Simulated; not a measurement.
Isomers of C₄H₆F₂O, relaxed with PBE0-D4/def2-TZVP; electronic energies, one conformer each and not always the lowest. Functionals use def2-TZVPP; CBS adds triple-zeta CCSD(T) − MP2 to the MP2 limit of def2-TZVPP and def2-QZVPP.

(1) Order them by energy at frozen-core CCSD(T)/CBS, lowest first. (Estimate.)
A. `F[C@H]1COC[C@@H]1F`
B. `F[C@@H]1CCO[C@H]1F`
C. `F[C@@H]1CC[C@H](F)O1`
D. `FC1(F)CCOC1`

(2) How do r2SCAN-D4, HF/CBS(def2), PBE0-D4, B3LYP place them (kJ/mol, against `F[C@@H]1CC[C@H](F)O1`)? (Estimate.)

## Answers

(1) C (0.0 kJ/mol), B (32.1 kJ/mol), D (38.4 kJ/mol), A (74.6 kJ/mol).

(2) The program gave:
```json
{"isomer": "`FC1(F)CCOC1`", "r2SCAN-D4": "38.9", "HF/CBS(def2)": "37.1", "PBE0-D4": "38.7", "B3LYP": "38.1"}
{"isomer": "`F[C@@H]1CCO[C@H]1F`", "r2SCAN-D4": "33.5", "HF/CBS(def2)": "32.3", "PBE0-D4": "33.9", "B3LYP": "31.2"}
{"isomer": "`F[C@H]1COC[C@@H]1F`", "r2SCAN-D4": "77.6", "HF/CBS(def2)": "72.3", "PBE0-D4": "76.5", "B3LYP": "71.8"}
```

B3LYP here is the variant with VWN-RPA as its local correlation; programs differ in this.

Wall-clock times of runs on species here (13 atoms): PBE0-D4/def2-TZVPP single point (4 runs), 1.6 to 4.2 s each; CCSD(T)/def2-TZVPP single point (4 runs), 5.5 to 19 min each. They ran on 4 threads of various AMD EPYC, Arm Neoverse and Intel Xeon processors. The hosts were shared, and the program was a development build.
